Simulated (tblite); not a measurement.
Parent: `[N:1]#[C:2][SiH2:3][CH2:4][CH:5]([Cl:6])[Cl:7]` with C2–Si3–C4–C5 43°, Si3–C4–C5–Cl6 54°, C3H5Cl2NSi.

Structures optimised with GFN2-xTB, isolated species. One conformer each, not checked by frequencies here.

```json
{"coordinate of the parent": "N1≡C2", "value": "1.145 Å"}
{"coordinate of the parent": "C2–Si3", "value": "1.869 Å"}
{"coordinate of the parent": "Si3–C4", "value": "1.914 Å"}
{"coordinate of the parent": "C4–C5", "value": "1.506 Å"}
{"coordinate of the parent": "C5–Cl6", "value": "1.780 Å"}
{"coordinate of the parent": "C5–Cl7", "value": "1.787 Å"}
{"coordinate of the parent": "N1–C2–Si3", "value": "179.2°"}
{"coordinate of the parent": "C2–Si3–C4", "value": "105.3°"}
{"coordinate of the parent": "Si3–C4–C5", "value": "111.9°"}
{"coordinate of the parent": "C4–C5–Cl6", "value": "110.4°"}
{"coordinate of the parent": "C4–C5–Cl7", "value": "111.3°"}
{"coordinate of the parent": "Cl6–C5–Cl7", "value": "108.9°"}
```

Task: How does the shared frame change in `[N:1]#[C:2][Si@H:3]([CH2:4][SiH3:5])[CH2:6][CH:7]([Cl:8])[Cl:9]` with C2–Si3–C4–Si5 60°, C2–Si3–C6–C7 29°, Si3–C6–C7–Cl8 56°, C4H9Cl2NSi2? Atoms pair as N1 = N1, C2 = C2, Si3 = Si3, C4 = C6, C5 = C7, Cl6 = Cl8, Cl7 = Cl9 (parent first).

Result: 
```tsv
parent	relative	value in the relative	change
N1≡C2	N1≡C2	1.145 Å	0.000
C2–Si3	C2–Si3	1.871 Å	+0.002
Si3–C4	Si3–C6	1.920 Å	+0.006
C4–C5	C6–C7	1.504 Å	-0.002
C5–Cl6	C7–Cl8	1.777 Å	-0.003
C5–Cl7	C7–Cl9	1.789 Å	+0.002
N1–C2–Si3	N1–C2–Si3	179.5°	+0.3
C2–Si3–C4	C2–Si3–C6	105.5°	+0.2
Si3–C4–C5	Si3–C6–C7	112.4°	+0.5
C4–C5–Cl6	C6–C7–Cl8	110.8°	+0.4
C4–C5–Cl7	C6–C7–Cl9	111.4°	+0.1
Cl6–C5–Cl7	Cl8–C7–Cl9	108.6°	-0.3
```

Of the parent's bonds, Si3–C4 changes most (+0.006 Å). Bonds of the relative outside the shared frame: Si3–C4 1.890, C4–Si5 1.908 Å. Point group C1 → C1.

All values are computed, not measured.

Of two timed runs behind this (GFN2-xTB geometry optimisation; inputs of 12 to 18 atoms), the shorter took 1.4 s of wall time and the longer 3.8 s, on one thread of Arm Neoverse N1. The hosts were shared, so the times are rough.
